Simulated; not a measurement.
Values are calculated unless marked as measured or tabulated.
Exchange-correlation energy per electron (eV) across the periodic table, ions of charge +1 in their NIST ground configurations, period by period with the f blocks last; some elements are not shown. Level of theory: scalar-relativistic Kohn-Sham, r2SCAN, spin-polarised, spherical densities, finite nucleus; open shells are filled with parallel spins first (spin-orbit coupling, left out, can overturn this in heavy ions); meta-GGA in the generalised Kohn-Sham scheme; Fermi nuclear charge, rms radius of each element as measured or else 0.836 A^(1/3) + 0.57 fm (a radial shooting solver on a logarithmic mesh with Libxc functionals).

Li -23.04  Be -23.16  B -24.29  C -26.12  N -28.57  O -31.47  F -33.49  Ne -36.00
Mg -40.27  Al -41.63  Si -43.01  P -44.51  S -46.10  Cl -47.48  Ar -48.97
K -50.57  Ca -51.60  Sc -52.97  Ti -54.43  V -56.30  Cr -57.94  Mn -59.29  Fe -60.73  Co -62.43  Ni -64.06  Cu -65.75  Zn -67.19  Ga -68.56  Ge -69.88  As -71.20  Se -72.55  Br -73.78  Kr -75.05
Rb -76.34  Sr -77.38  Zr -79.70  Nb -81.05  Mo -82.31  Tc -83.43  Ru -84.66  Rh -85.89  Pd -87.14  Ag -88.42  Cd -89.55  In -90.64  Sn -91.70  Sb -92.78  Te -93.87  I -94.89  Xe -95.94
Cs -97.00  Ba -97.92  Lu -116.8  Hf -118.0  Ta -119.3  W -120.5  Re -121.7  Os -122.9  Ir -124.1  Pt -125.3  Au -126.5  Hg -127.7  Tl -128.8  Pb -129.9  Bi -131.1  Po -132.2  At -133.3  Rn -134.4
Fr -135.5  Ra -136.6  Lr -155.2  Rf -156.5  Db -157.8  Sg -159.1  Bh -160.4  Hs -161.7
La -98.96  Ce -100.1  Pr -101.5  Nd -102.7  Pm -104.0  Sm -105.3  Eu -106.6  Gd -107.7  Tb -109.0  Dy -110.3  Ho -111.6  Er -112.9  Tm -114.2  Yb -115.6
Ac -137.6  Th -138.7  Pa -139.9  U -141.1  Np -142.4  Pu -143.7  Am -145.0  Cm -146.1  Bk -147.4  Cf -148.7  Es -150.0  Fm -151.3  Md -152.6  No -154.0

Cost: 104 timed runs behind this took 0.11 to 5.1 s of wall time each (median 0.29 s), on one thread (processor not recorded).
